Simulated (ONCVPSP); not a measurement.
Cutoff test, Cr, ONCV

* Element: chromium
* Generator: ONCVPSP 4.0.1
* Type: optimised norm-conserving Vanderbilt (ONCV)
* Functional: PBE
* Relativity: scalar-relativistic
* Frozen core: [Ne] 3s2
* Valence charge: 12
* Reference configuration: 3p6 3d4 4s2
* Partial waves: 4s: rc 2.70 bohr, ncon 4, nbas 9, qcut 3 1/bohr, 3 projectors, debl 1.5 Ha; 3p: rc 1.40 bohr, ncon 3, nbas 7, qcut 11.6 1/bohr, 2 projectors, debl 1 Ha; 3d: rc 2.15 bohr, ncon 5, nbas 9, qcut 6.2 1/bohr, 2 projectors, debl 2.5 Ha
* Local potential: polynomial inside 1.05 bohr (lpopt 4, dvloc0 2 Ha)
* Core correction: Teter function, fcfact 2.25, rcfact 1.6

In the p channel the program set the typed energies aside and used -1.811, 0.250 Ha.

Q: For each optimised wave give the share of its norm inside rc, the residual kinetic energy above qcut (Ha) and the cutoffs (Ha) for errors of 10, 1, 0.1 and 0.01 mHa per electron.

A:

| wave | norm inside rc | residual KE | 10 mHa | 1 mHa | 0.1 mHa | 0.01 mHa |
| --- | --- | --- | --- | --- | --- | --- |
| 4s | 0.383 | 7.9e-05 | 2.0 | 3.3 | 4.4 | 19.9 |
| s projector 2 | 0.152 | 9.3e-04 | 3.6 | 4.5 | 9.4 | 25.0 |
| s projector 3 | 0.166 | 7.8e-02 | 5.8 | 9.6 | 24.6 | 41.8 |
| 3p | 0.876 | 7.5e-09 | 20.2 | 26.0 | 30.7 | 35.9 |
| p projector 2 | 0.065 | 1.5e-09 | 16.2 | 22.6 | 27.9 | 32.6 |
| 3d | 0.870 | 1.3e-03 | 16.2 | 20.8 | 59.5 | 68.0 |
| d projector 2 | 0.318 | 1.8e-02 | 20.9 | 70.2 | 82.0 | 89.2 |

The occupied waves need 26 Ha and 59 Ha for 1 and 0.1 mHa. The cutoffs count occupied waves only; projector 2 of the d channel, the hardest unoccupied one, needs 70 Ha at the loose tolerance. Note: no bound ghost flagged; GHOST(+) flagged for s at 56.3 eV.

Run time: the ONCVPSP run behind this took 4.2 s on one thread (processor not recorded).
